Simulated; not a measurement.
`OC1=NB1` at its PBE0-D4/def2-TZVP geometry, where that method's forces vanish. The species carries charge 0 and has multiplicity 1.

```xyz
6

O     0.6820   -1.2906   -0.6508
C     0.1085   -0.2719   -0.0659
N    -0.0606    0.9677   -0.4238
B    -0.5879    0.6014    0.8496
H     1.0251   -0.9968   -1.5107
H    -1.1671    0.9901    1.8015
```

(1) What forces (eV/Å) does ωB97M-V/def2-TZVPP give on these atoms? (An estimate is asked.)

Results:

(1) The program gave:
```
O1   0.188 -0.188 -0.274
C2  -0.124  0.181  0.149
N3   0.010 -0.044  0.004
B4  -0.124  0.143  0.171
H5  -0.034 -0.033  0.088
H6   0.085 -0.059 -0.138
```

Wall-clock times of runs on this molecule (6 atoms): PBE0-D4/def2-TZVPP single point, 1.2 s; PBE0-D4/def2-TZVP vibrational analysis, 36 s. They ran on 2 threads of Arm Neoverse V2. The hosts were shared, and the program was a development build.
